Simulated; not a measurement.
A set of 12 reactions (group exchange), with CCSD(T)/CBS values in kJ/mol:

```tsv
reaction	ΔE
`N#C[Si](Cl)(Cl)Cl` + CH₄ → `C[Si](Cl)(Cl)C#N` + HCl	76.2
`[CH3][Ge]([F])([F])[C]#N` + `Oc1ccncc1` → `[CH3][Ge]([OH])([F])[F]` + `N#Cc1ccncc1`	-86.9
`[CH3][Al]([F])[SiH2]F` + `O=CO` → `O=C[SiH2]F` + `[CH3][Al]([OH])[F]`	-98.5
`CCB(S)Br` + CH₄ → `CB(S)Br` + `CC`	1.2
`[CH3][In]([NH2])[NH2]` + `CC[NH][GeH3]` → `[CH3][In]([NH2])[GeH3]` + `CCNN`	115.7
`FB(F)[SeH]` + `COC=N` → `N=COC[SeH]` + `FBF`	112.0
`C[Se][SnH3]` + `CCS` → `SC[CH2][SnH3]` + `C[SeH]`	100.4
`[AlH2][Se][SiH3]` + `O[SiH3]` → `O[SiH2][Se][SiH3]` + `[AlH3]`	60.2
`O[SiH2]O[SiH](Cl)Cl` + `[SiH3]Cl` → `Cl[SiH2][SiH](Cl)Cl` + `O[SiH2]O`	133.2
`[CH3][SnH]([AlH2])[SiH3]` + CH₄ → `[CH3][SnH]([CH3])[SiH3]` + `[AlH3]`	69.6
`BC(N)=O` + `CCl` → `NC(=O)CCl` + BH₃	33.6
`[NH2][Ge][Br]` + `C=C(O)S` → `[SH][Ge][Br]` + `C=C(N)O`	-30.7
```

Isolated molecules relaxed with PBE0-D4/def2-TZVP; ΔE leaves out vibrations. CCSD(T)/CBS adds triple-zeta CCSD(T) − MP2 to the extrapolated MP2 energy (def2 sets, frozen cores). This one scheme is used for every species. DFT in def2-TZVPP. B3LYP here is the variant with VWN-RPA as its local correlation; programs differ in this. def2 core potentials past Kr. For Br, Ge, In, Se, Sn outer-core shells are correlated without core-valence functions, which leaves a few kJ/mol of doubt a bond. Scalar relativity is left out up to krypton. Each species was taken in one conformer, which may not be the lowest. Close contacts that the SMILES don't draw, and that count in the energies: O···B 1.68 Å in `BC(N)=O`.

Question: Give the mean, mean absolute and largest difference (level minus CCSD(T)/CBS, kJ/mol) for: PBE-D4, B3LYP-D4, ωB97M-V, B2PLYP, PBE, r2SCAN, B3LYP, SCS-MP2/def2-TZVPP, CCSD/def2-TZVPP, CCSD(T)/def2-TZVPP, HF/def2-QZVPP, HF/CBS(def2), MP2/CBS(def2), CCSD/CBS(def2). (Best estimate.)

Answer: The calculation gave: 
```tsv
level	mean	mean absolute	largest
PBE-D4	0.1	12.4	34.9
B3LYP-D4	-0.9	4.6	-16.4
ωB97M-V	0.0	4.4	-13.2
B2PLYP	0.2	2.8	-6.0
PBE	0.5	13.2	35.2
r2SCAN	2.0	7.7	17.7
B3LYP	-0.3	6.2	-18.3
SCS-MP2/def2-TZVPP	-0.2	4.6	10.4
CCSD/def2-TZVPP	-0.6	2.9	-6.7
CCSD(T)/def2-TZVPP	-0.3	2.5	-8.0
HF/def2-QZVPP	0.5	9.5	27.4
HF/CBS(def2)	0.5	9.4	27.8
MP2/CBS(def2)	0.6	4.2	-11.8
CCSD/CBS(def2)	-0.2	1.5	3.2
```

The largest T1 diagnostic in the set is 0.016, for `BC(N)=O` (customary mark 0.02).

CCSD(T)/CBS is a level of theory with its own doubt, and the functionals carry their triple-zeta basis error, so these figures describe this set and don't rank the functionals.

Wall-clock times of runs on species here (2 to 14 atoms): PBE-D4/def2-TZVPP single point (45 runs), 0.25 to 10 s each on 2 to 4 threads, plus one NVIDIA H100 GPU for 4 of the runs; B97M-V/def2-TZVPP single point (39 runs), 0.7 to 15 s each on 2 to 4 threads, plus one NVIDIA H100 GPU for 2 of the runs; PBE0-D4/def2-TZVP relaxation (44 runs), 0.65 to 77 s each on 2 to 4 threads, plus one NVIDIA H100 GPU for 7 of the runs; PBE0-D4/def2-TZVP vibrational analysis (39 runs), 1.5 s to 4.9 min each on 2 to 4 threads, plus one NVIDIA H100 GPU for 5 of the runs. They ran on various AMD EPYC, Arm Neoverse and Intel Xeon processors (where recorded). Some hosts and some GPUs were shared, and the program was a development build.
